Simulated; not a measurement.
Relaxation of Co(methallyl)(CO)3 (C₇H₇CoO₃) with RKS PBE-D4/def2-SVP.

```sh
$ dft run in.yaml --threads 2 --pin off --events-out ev --progress --plain --max-ram 32768MiB --backend cuda --devices 0, --max-vram 18GiB
```

```yaml
crystal:
  periodic: [false, false, false]
  atoms:
    - {symbol: Co, position_ang: [-0.224620, 0.379670, -0.874970]}
    - {symbol: C, position_ang: [-1.286590, -0.109890, 0.820830]}
    - {symbol: C, position_ang: [0.105790, -0.166340, 1.047670]}
    - {symbol: C, position_ang: [0.809860, -1.440380, 1.420480]}
    - {symbol: C, position_ang: [0.805240, 1.032250, 0.784560]}
    - {symbol: H, position_ang: [-1.827660, 0.785440, 1.109860]}
    - {symbol: H, position_ang: [-1.863350, -1.016000, 0.978250]}
    - {symbol: H, position_ang: [0.914330, -1.463350, 2.507210]}
    - {symbol: H, position_ang: [0.241010, -2.316800, 1.117070]}
    - {symbol: H, position_ang: [1.806190, -1.494080, 0.986410]}
    - {symbol: H, position_ang: [0.353320, 1.975680, 1.073660]}
    - {symbol: H, position_ang: [1.883100, 1.027870, 0.914000]}
    - {symbol: C, position_ang: [1.295350, 0.424010, -1.766150]}
    - {symbol: O, position_ang: [2.310030, 0.503500, -2.288670]}
    - {symbol: C, position_ang: [-1.087190, 1.921670, -1.508780]}
    - {symbol: O, position_ang: [-1.485000, 2.594460, -2.342270]}
    - {symbol: C, position_ang: [-1.074600, -0.905380, -1.732740]}
    - {symbol: O, position_ang: [-1.675200, -1.732340, -2.246440]}
basis:
  gaussian: {orbitals: def2-SVP}
hamiltonian: {xc: pbe, dispersion: d4}
scf: {lower_state_search: "off"}
output: {orbitals: {seedname: orbitals}}
relax: {f_tol: 0.03, max_steps: 70}
```

Run time 24 s (2 threads of AMD EPYC 7R13 on a shared host and a share (18 GiB) of an NVIDIA H100 80GB HBM3), peak host memory 0.86 GiB.

Positions (Å) and forces (eV/Å) at steps 1, 2, 3, 4, 5, 6, 7, 8 of 8:

```xyz
18
step=1 energy=-51107.4299 eV
Co   -0.225    0.380   -0.875   -0.241    0.436   -0.235
C    -1.287   -0.110    0.821   -0.265    0.186    0.417
C     0.106   -0.166    1.048    0.326   -0.558    0.099
C     0.810   -1.440    1.420   -0.260    0.468   -0.256
C     0.805    1.032    0.785   -0.004    0.297    0.412
H    -1.828    0.785    1.110   -0.287    0.543   -0.011
H    -1.863   -1.016    0.978   -0.315   -0.578   -0.227
H     0.914   -1.463    2.507    0.091   -0.092    0.650
H     0.241   -2.317    1.117   -0.313   -0.544   -0.179
H     1.806   -1.494    0.986    0.603   -0.052   -0.246
H     0.353    1.976    1.074   -0.304    0.535   -0.011
H     1.883    1.028    0.914    0.651   -0.048   -0.243
C     1.295    0.424   -1.766   -1.708   -0.117    0.917
O     2.310    0.503   -2.289    1.690    0.062   -0.937
C    -1.087    1.922   -1.509    1.082   -1.972    0.884
O    -1.485    2.594   -2.342   -0.804    1.419   -1.011
C    -1.075   -0.905   -1.733    1.015    1.455    0.883
O    -1.675   -1.732   -2.246   -0.959   -1.439   -0.908
18
step=2 energy=-51107.6340 eV
Co   -0.226    0.385   -0.845   -0.245    0.427   -0.358
C    -1.304   -0.086    0.861   -0.330   -0.065    0.167
C     0.102   -0.156    1.080    0.126   -0.210   -0.040
C     0.814   -1.447    1.397   -0.113    0.197    0.002
C     0.797    1.060    0.826    0.230    0.234    0.156
H    -1.859    0.828    1.110   -0.015    0.080    0.019
H    -1.904   -1.011    0.910    0.067    0.034   -0.013
H     0.932   -1.523    2.496    0.038   -0.069    0.140
H     0.241   -2.326    1.059   -0.079   -0.128   -0.062
H     1.820   -1.483    0.949    0.155   -0.003   -0.070
H     0.335    2.025    1.074   -0.059    0.057    0.018
H     1.901    1.065    0.846   -0.061   -0.035   -0.012
C     1.295    0.394   -1.737   -0.040    0.016    0.125
O     2.323    0.444   -2.273    0.029   -0.054   -0.087
C    -1.079    1.900   -1.509    0.374   -0.718   -0.301
O    -1.499    2.616   -2.318   -0.117    0.237    0.287
C    -1.051   -0.917   -1.701    0.027    0.067    0.104
O    -1.638   -1.770   -2.225    0.014   -0.067   -0.074
18
step=3 energy=-51107.6905 eV
Co   -0.227    0.388   -0.850   -0.156    0.264   -0.099
C    -1.318   -0.062    0.881   -0.104   -0.094   -0.001
C     0.096   -0.144    1.078   -0.010    0.039   -0.021
C     0.812   -1.441    1.369   -0.008   -0.012    0.070
C     0.786    1.087    0.846    0.128    0.038   -0.010
H    -1.865    0.861    1.133    0.063   -0.055   -0.007
H    -1.922   -0.988    0.914    0.089    0.117    0.014
H     0.932   -1.562    2.472   -0.011    0.003   -0.109
H     0.242   -2.317    0.996    0.045    0.066    0.016
H     1.826   -1.460    0.919   -0.061    0.001    0.026
H     0.312    2.050    1.095    0.013   -0.084   -0.006
H     1.893    1.095    0.851   -0.146   -0.011    0.017
C     1.298    0.356   -1.733    0.397    0.016   -0.044
O     2.329    0.371   -2.275   -0.363   -0.038    0.113
C    -1.064    1.872   -1.517   -0.034    0.024   -0.637
O    -1.514    2.644   -2.266    0.151   -0.236    0.618
C    -1.026   -0.937   -1.694   -0.200   -0.317   -0.052
O    -1.589   -1.812   -2.218    0.208    0.276    0.112
18
step=4 energy=-51107.7219 eV
Co   -0.228    0.389   -0.864    0.027   -0.054    0.077
C    -1.325   -0.051    0.872    0.024   -0.012   -0.041
C     0.092   -0.133    1.067   -0.041    0.080   -0.012
C     0.807   -1.429    1.356    0.035   -0.090    0.056
C     0.781    1.101    0.836   -0.006   -0.022   -0.045
H    -1.867    0.878    1.118    0.039   -0.081    0.009
H    -1.928   -0.976    0.903    0.045    0.085    0.028
H     0.915   -1.568    2.458   -0.020    0.028   -0.127
H     0.245   -2.304    0.963    0.056    0.094    0.040
H     1.826   -1.442    0.916   -0.094    0.005    0.044
H     0.297    2.062    1.080    0.048   -0.077    0.008
H     1.885    1.110    0.837   -0.096    0.008    0.031
C     1.308    0.322   -1.726    0.332    0.004   -0.107
O     2.337    0.305   -2.271   -0.307   -0.009    0.123
C    -1.055    1.856   -1.502   -0.443    0.761   -0.862
O    -1.540    2.699   -2.153    0.406   -0.692    0.766
C    -1.006   -0.964   -1.685   -0.163   -0.271   -0.102
O    -1.545   -1.854   -2.206    0.159    0.244    0.115
18
step=5 energy=-51107.7530 eV
Co   -0.216    0.365   -0.887   -0.002    0.008   -0.033
C    -1.325   -0.049    0.841   -0.023    0.022   -0.008
C     0.088   -0.126    1.050    0.017   -0.038   -0.051
C     0.800   -1.415    1.368   -0.005    0.006    0.017
C     0.777    1.102    0.804   -0.008    0.033   -0.007
H    -1.867    0.879    1.078   -0.017   -0.008    0.026
H    -1.924   -0.972    0.892   -0.008    0.015   -0.004
H     0.891   -1.536    2.469    0.001   -0.003    0.006
H     0.247   -2.292    0.978    0.004   -0.003    0.007
H     1.823   -1.430    0.943    0.003   -0.005    0.007
H     0.294    2.063    1.040    0.016    0.010    0.020
H     1.879    1.111    0.825   -0.011    0.014   -0.004
C     1.329    0.291   -1.737   -0.004   -0.020   -0.007
O     2.352    0.272   -2.285    0.014   -0.004   -0.012
C    -1.050    1.849   -1.492   -0.078    0.134   -0.036
O    -1.573    2.770   -1.968    0.086   -0.148    0.089
C    -0.992   -0.999   -1.697    0.017    0.001   -0.002
O    -1.531   -1.884   -2.220   -0.002   -0.015   -0.010
18
step=6 energy=-51107.7544 eV
Co   -0.210    0.355   -0.901   -0.027    0.047    0.046
C    -1.327   -0.047    0.824    0.021    0.004    0.005
C     0.087   -0.126    1.033    0.010   -0.016    0.071
C     0.797   -1.407    1.385    0.016   -0.028   -0.054
C     0.773    1.105    0.788   -0.010   -0.015    0.004
H    -1.870    0.874    1.085   -0.005    0.003   -0.041
H    -1.927   -0.970    0.864   -0.004   -0.006    0.025
H     0.875   -1.510    2.490   -0.008    0.015   -0.009
H     0.250   -2.292    1.004    0.004   -0.009    0.008
H     1.825   -1.428    0.972    0.006   -0.009    0.010
H     0.295    2.063    1.046   -0.004    0.005   -0.036
H     1.875    1.117    0.798    0.010    0.001    0.026
C     1.331    0.275   -1.759    0.029    0.013   -0.006
O     2.351    0.252   -2.313   -0.024   -0.010    0.005
C    -1.048    1.850   -1.462   -0.010    0.020   -0.086
O    -1.576    2.788   -1.892    0.004   -0.006    0.038
C    -0.983   -1.007   -1.717   -0.028   -0.023   -0.011
O    -1.519   -1.892   -2.244    0.020    0.014    0.005
18
step=7 energy=-51107.7558 eV
Co   -0.211    0.357   -0.900    0.004   -0.008   -0.019
C    -1.325   -0.047    0.825   -0.001   -0.009    0.004
C     0.088   -0.127    1.035   -0.012    0.026    0.008
C     0.799   -1.410    1.382   -0.002    0.005    0.009
C     0.773    1.105    0.788    0.009   -0.005    0.005
H    -1.870    0.879    1.067    0.010   -0.010    0.007
H    -1.927   -0.969    0.878   -0.003   -0.004   -0.010
H     0.874   -1.510    2.487    0.002   -0.004    0.004
H     0.253   -2.296    1.003   -0.006    0.004   -0.005
H     1.828   -1.433    0.973   -0.001    0.009   -0.004
H     0.291    2.065    1.029    0.002   -0.013    0.008
H     1.875    1.119    0.812    0.004    0.000   -0.011
C     1.330    0.274   -1.759    0.002    0.015    0.012
O     2.349    0.248   -2.315   -0.004   -0.009   -0.004
C    -1.049    1.852   -1.464   -0.038    0.066   -0.047
O    -1.580    2.796   -1.880    0.040   -0.070    0.035
C    -0.982   -1.008   -1.717   -0.014    0.009    0.010
O    -1.514   -1.894   -2.245    0.009   -0.003   -0.003
18
step=8 energy=-51107.7560 eV
Co   -0.213    0.359   -0.899    0.006   -0.010    0.013
C    -1.326   -0.048    0.827   -0.001    0.001    0.000
C     0.087   -0.126    1.039    0.004   -0.009   -0.010
C     0.799   -1.409    1.384   -0.004    0.005   -0.008
C     0.774    1.105    0.790   -0.001    0.000   -0.001
H    -1.871    0.876    1.072   -0.002    0.001    0.000
H    -1.926   -0.971    0.876    0.001    0.000    0.001
H     0.875   -1.512    2.489   -0.001    0.004   -0.001
H     0.253   -2.294    1.003    0.000    0.002   -0.002
H     1.828   -1.429    0.975   -0.001    0.001   -0.001
H     0.293    2.065    1.034    0.000    0.003    0.001
H     1.876    1.117    0.810   -0.001    0.000    0.001
C     1.327    0.274   -1.759   -0.006   -0.003    0.007
O     2.343    0.240   -2.320    0.011    0.002   -0.005
C    -1.049    1.854   -1.466    0.000    0.000    0.004
O    -1.579    2.796   -1.886   -0.003    0.006   -0.003
C    -0.982   -1.004   -1.718    0.006    0.004    0.007
O    -1.507   -1.892   -2.250   -0.007   -0.008   -0.004
```

The restricted singlet is unstable towards broken spin symmetry in Hartree–Fock (as tested in another run); at PBE-D4/def2-SVP this wasn't settled.
